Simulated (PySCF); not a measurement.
A run for PySCF: U-HF/6-31G* on BFH2 (SMILES BF), a point of a bond scan (R = 1.586 Å).

```python
from pyscf import gto, scf, dft, mp
from pyscf.data.elements import chemcore

mol = gto.M(
    atom='''
    B    -0.09665943   -0.34946881   -0.56788092
    H    -1.20053317   -0.38394530   -1.01906350
    H     0.84753501   -0.89230724   -1.05482534
    F     0.13083793    0.47303998    0.76868197
    ''',
    basis='6-31g*',
    cart=True,
    charge=0, spin=0, verbose=3, max_memory=1800)
mf = scf.UHF(mol)
mf.conv_tol = 1e-8
mf.max_cycle = 100
mf.init_guess_breaksym = True
mf.kernel()
if not mf.converged:
    mf = mf.newton().run(mf.mo_coeff, mf.mo_occ)
for _ in range(4):
    mo, _, stable, _ = mf.stability(return_status=True)
    if stable:
        break
    mf.kernel(mf.make_rdm1(mo, mf.mo_occ))
```

### Question
Give the final energy of this run.

### Answer
-125.2817 hartree.
